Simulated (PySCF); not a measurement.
**Löwdin shares of the frontier orbitals**

Species: Cu(CNMe)(SMe), C3H6CuNS (singlet state).
Structure used (PBE0-D3(BJ)/def2-SVP), in Å, numbered top down from 1:
```xyz
12
C3H6CuNS angstrom
Cu     0.296   -0.605   -0.897
C      0.297   -0.633    0.941
N      0.286   -0.635    2.108
C      0.276   -0.634    3.513
H      0.736   -1.558    3.891
H     -0.758   -0.573    3.882
H      0.843    0.230    3.892
S      0.321   -0.629   -3.048
C     -0.427    0.984   -3.472
H     -1.454    1.083   -3.087
H     -0.473    1.058   -4.569
H      0.171    1.831   -3.104
```

Computed with PySCF 2.14.0, density-fitted response routines, TDDFT wB97X-D/def2-SVPD, vertical, gas phase, core orbitals frozen in the response.

Kohn–Sham orbitals with the atoms that hold most of them (Löwdin shares over 4%, at most four atoms; ? is withheld):

```tsv
orbital	ε (eV)	atoms
LUMO+2	1.34	C4 33%, Cu1 29%, H5 8%, H6 8%
LUMO+1	0.55	C2 37%, Cu1 25%, N3 24%, S8 4%
LUMO	0.42	?
HOMO	?	S8 73%, C9 11%, Cu1 9%
HOMO-1	-7.88	?
HOMO-2	-9.67	Cu1 68%, S8 18%, C9 6%, C2 5%
HOMO-3	-10.12	Cu1 78%, S8 6%, C9 6%
```

Which atoms hold the HOMO-1, and with what shares?

S8 (bonded to C and Cu) 63%; Cu1 (bonded to C and S) 18%; C9 (bonded to S and 3 H) 11%.

Which atoms hold the LUMO, and with what shares?

C2 (bonded to Cu and N) 35%; Cu1 (bonded to C and S) 28%; N3 (bonded to 2 C) 23%.

What is the HOMO energy, and the HOMO–LUMO gap?

ε(HOMO) = -6.93 eV; the gap is 7.36 eV (0.2703 hartree).

The HOMO–LUMO gap is 7.36 eV. Where does the response calculation put the lowest singlet, and from which orbitals?

S1 is at 3.50 eV (f = 0.0001), 3.85 eV below the gap, made of HOMO→LUMO (92%). 

Give energy, strength and leading configuration of S1, S2, S3 and S4, and follow the Löwdin shares of the leading atoms from the occupied to the empty orbital.

- S1 (3.50 eV, f 0.0001), HOMO→LUMO (92%): S8 73% → at most 4%, C9 11% → at most 4%, C2 at most 4% → 35%, Cu1 9% → 28%; the Löwdin share of copper is 9% in HOMO and 28% in LUMO
- S2 (3.99 eV, f 0.121), HOMO→LUMO+1 (90%): S8 73% → 4%, C9 11% → at most 5%, C2 at most 4% → 37%, Cu1 9% → 25%; the Löwdin share of copper is 9% in HOMO and 25% in LUMO+1
- S3 (4.32 eV, f 0.034), HOMO-1→LUMO (79%): S8 63% → at most 4%, Cu1 18% → 28%, C2 at most 4% → 35%; the Löwdin share of copper is 18% in HOMO-1 and 28% in LUMO
- S4 (4.41 eV, f 0.021), HOMO-1→LUMO+1 (81%): S8 63% → 4%, Cu1 18% → 25%, C2 at most 4% → 37%; the Löwdin share of copper is 18% in HOMO-1 and 25% in LUMO+1

Run time: the TDDFT wB97X-D/def2-SVPD run behind this (12 atoms in its input) took 55 s of wall time on one thread of Arm Neoverse V1, with a peak memory of 0.92 GiB. The host was shared with other jobs.
